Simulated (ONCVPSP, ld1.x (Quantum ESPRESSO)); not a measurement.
# Hardness and transferability of assorted potentials

Generated with ld1.x 7.5 (TM, RRKJ, ultrasoft, PAW), atompaw 4.2 or ONCVPSP 4.0.1. The cutoff is in Ry: for ld1.x and atompaw files where the sum of valence levels is converged to 10 mRy in a Bessel basis, for ONCV files where the hardest occupied wave has 1 mHa per electron of residual kinetic energy. The error is the largest all-electron minus pseudo excitation energy over each file’s own four to seven test configurations (ionisations up to +4, promotions, holes and added fractions of an electron), all of which were solved. The labels leave out finer settings (local radius, basis sizes, second energies), which also bear on the numbers. Spin-polarised tests are not counted. The rows are a selection from randomly drawn settings: files with unsolved tests, undetermined cutoffs or missed reference levels are left out.

A true bound ghost makes a file unfit for plane-wave use even where its test errors are small: the radial tests pick states by their node count and pass the ghost by.

```tsv
element	potential	cutoff (Ry)	largest error (meV)	bound ghosts
C	ultrasoft, Wu–Cohen, scalar-relativistic, rc 1.30/2.45/2.45 (spd), local smoothed, core correction no, reference 2s1 2p3	12	+191	none
Cr	ONCV, revPBE, scalar-relativistic, rc 1.45/1.40/1.85 (spd), local smoothed, core correction yes, reference 3s2 3p6 3d5 4s0.5, qcut 7.5/8.8/6.8, projectors 2/2/2	53	+67	none
Zn	ONCV, LDA (Perdew-Wang 92), scalar-relativistic, rc 1.15/0.70/1.20 (spd), local smoothed, core correction no, reference 3s2 3p6 3d10 4s2, qcut 12.8/13.3/15.3, projectors 2/1/1	276	-17	none
In	ONCV, LDA (Perdew-Zunger), scalar-relativistic, rc 1.25/0.90/1.00 (spd), local smoothed, core correction no, reference 4s2 4p6 4d10 5s2, qcut 8.5/10/10.5, projectors 2/3/2	105	-8.8	s
In	ONCV, PBE, fully relativistic, rc 1.40/1.30/1.45 (spd), local smoothed, core correction yes, reference 4s2 4p6 4d10 5s1 5p2, qcut 10.4/9.3/12.7, projectors 2/2/3	88	+1.3	none
I	TM, PBE, scalar-relativistic, rc 1.35/1.95/0.95 (spd), local d, core correction no, reference 4d10 5s2 5p5	140	-358	s, p
Ce	ONCV, LDA (Perdew-Zunger), scalar-relativistic, rc 2.10/1.90/2.15/1.35 (spdf), local smoothed, core correction yes, reference 4f1 5s2 5p6, qcut 6.3/4.9/4.4/13.7, projectors 2/2/2/1	146	-134	s
Es	ONCV, LDA (Perdew-Zunger), scalar-relativistic, rc 2.05/1.60/1.65/1.20 (spdf), local smoothed, core correction yes, reference 5f11 6s2 6p6 7s2, qcut 5.7/4.5/5.6/13.4, projectors 2/2/2/2	144	-13	s, p
```

**Question.** Fill in the row for Bi: TM, LDA (PZ), fully relativistic, rc 1.95/2.35/1.55 (spd), local s, core correction no, reference 5d10 6s2 6p2.5.

**Answer.** cutoff 60 Ry, largest error -157 meV, bound ghosts: none.

**Question.** Fill in the row for Ag: ONCV, PBEsol, scalar-relativistic, rc 1.75/1.05/1.75 (spd), local smoothed, core correction no, reference 4s2 4p6 4d10 5s1, qcut 5.4/8.8/7.8, projectors 3/2/2.

**Answer.** cutoff 89 Ry, largest error +18 meV, bound ghosts: none.

Cost: 10 timed runs behind this needed 2 to 8.2 s of wall time each (median 3.4 s), on one thread (processor not recorded).
